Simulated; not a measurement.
Ionisation of the thorium ion Th79+, [Ne] 3s1, to [Ne] as the strength of local exchange is varied. Calculated with a radial shooting solver on a logarithmic mesh with Libxc functionals: Dirac Kohn-Sham, Slater X-alpha exchange (alpha = 2/3 is LDA exchange), no correlation, spin-unpolarised, spherical densities, point nucleus.

| alpha | E(Th79+) (hartree) | exchange (hartree) | IE (eV) | -e of the level emptied (eV) | <r> of it (bohr) |
|---|---|---|---|---|---|
| 0.667 | -17685.8607 | -171.4657 | 11540.3 | 11464.6 (3s1/2) | 0.1401 |
| 0.722 | -17700.0037 | -185.7128 | 11552.3 | 11477.5 (3s1/2) | 0.1400 |
| 0.824 | -17726.2543 | -212.1785 | 11574.7 | 11501.5 (3s1/2) | 0.1398 |
| 0.861 | -17735.7836 | -221.7929 | 11582.8 | 11510.2 (3s1/2) | 0.1398 |
| 1.006 | -17773.1642 | -259.5430 | 11614.6 | 11544.4 (3s1/2) | 0.1395 |
| 1.014 | -17775.2282 | -261.6291 | 11616.4 | 11546.3 (3s1/2) | 0.1395 |

NIST Atomic Spectra Database: 11510 +/- 140 eV (theoretical). The central value is not met in this range of alpha. Spin polarisation and multiplet splitting are left out, so open shells lie too high by an amount that depends on their filling.

Beside tabulated values, note that spin-unpolarised runs miss the spin-polarisation part of the exchange energy of open shells.

Cost: 12 timed runs behind this took 0.05 to 0.06 s of wall time each (median 0.06 s), on one thread (processor not recorded).
